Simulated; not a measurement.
Species: SiH3Br, charge 0, singlet. SiH3Br (bromosilane, SMILES [SiH3]Br).
B3LYP-D3(BJ)/def2-TZVP minimum from the program:
```
Si
H 1 1.4755
H 1 1.4755 2 110.59
H 1 1.4755 2 110.59 3 122.86
Br 1 2.2354 2 108.33 4 118.57
```

Total energies in def2-SVP, 14 correlated electrons, 19 frozen orbitals. Open shells are spin-unrestricted; no spin-orbit coupling. Correlated methods leave the cores frozen (noble-gas shells, and filled d and f shells in the p block). No relativity. Spin-orbit terms, left out, reach several kcal/mol for Br and I, and more for heavier atoms.

| method | program | energy (Eh) | minus CCSDTQ (mEh) |
|---|---|---|---|
| HF | unnamed code | -2862.72769 | 263.79 |
| MP2 | unnamed code | -2862.95150 | 39.98 |
| CCSD | unnamed code | -2862.98492 | 6.56 |
| CCSD(T) | unnamed code | -2862.99043 | 1.05 |
| CCSDT(Q) | unnamed code | -2862.99147 | 0.01 |
| CCSDTQ | unnamed code | -2862.99148 | 0.00 |

Rough core times of the program's runs on a shared machine: CCSD(T) under 20 s, CCSDT(Q) 30 s, CCSDTQ 30 min.
